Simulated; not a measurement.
Pu9+, 85 electrons, occupied as [Hg] 5f3 6p2. Calculated with a radial shooting solver on a logarithmic mesh with Libxc functionals: Dirac Kohn-Sham, exchange-only PBE, spin-unpolarised, spherical densities, finite nucleus; open shells fill j = l - 1/2 first; Fermi nuclear charge, rms radius 5.8948 fm.

Normalised radial functions P(r) = r R(r) (large component), r in bohr:

| r | 5p1/2 | 6p3/2 |
|---|---|---|
| 0.001097 | 0.0321 | 0.0019 |
| 0.001463 | 0.0418 | 0.0032 |
| 0.001967 | 0.0554 | 0.0054 |
| 0.002624 | 0.0735 | 0.0090 |
| 0.0035 | 0.0981 | 0.0149 |
| 0.004668 | 0.1315 | 0.0242 |
| 0.006225 | 0.1760 | 0.0384 |
| 0.008303 | 0.2330 | 0.0595 |
| 0.01107 | 0.3011 | 0.0889 |
| 0.01477 | 0.3724 | 0.1261 |
| 0.01986 | 0.4279 | 0.1672 |
| 0.02649 | 0.4275 | 0.1963 |
| 0.03533 | 0.3239 | 0.1906 |
| 0.04712 | 0.0809 | 0.1217 |
| 0.06284 | -0.2692 | -0.0212 |
| 0.08382 | -0.5638 | -0.1931 |
| 0.1118 | -0.5348 | -0.2735 |
| 0.1491 | -0.0312 | -0.1347 |
| 0.2005 | 0.6697 | 0.1939 |
| 0.2674 | 0.8145 | 0.3840 |
| 0.3566 | 0.0482 | 0.1419 |
| 0.4756 | -1.0441 | -0.3689 |
| 0.6344 | -1.4850 | -0.5466 |
| 0.8461 | -1.0690 | -0.0517 |
| 1.128 | -0.4415 | 0.6917 |
| 1.505 | -0.1010 | 0.9871 |
| 2.024 | -0.0105 | 0.6762 |
| 2.699 | -0.0005 | 0.2469 |
| 3.6 | 0.0000 | 0.0421 |
| 4.801 | 0.0000 | 0.0028 |

5p1/2: eigenvalue -394.49 eV, 3 radial nodes at r = 0.0506, 0.151, 0.361 bohr, <r> = 0.662 bohr, 90 % of the charge inside 0.940 bohr. 6p3/2 (empty): eigenvalue -124.83 eV, 4 radial nodes at r = 0.0606, 0.170, 0.387, 0.863 bohr, <r> = 1.55 bohr, 90 % of the charge inside 2.17 bohr.

The calculation behind this took 0.24 s on one thread (processor not recorded).
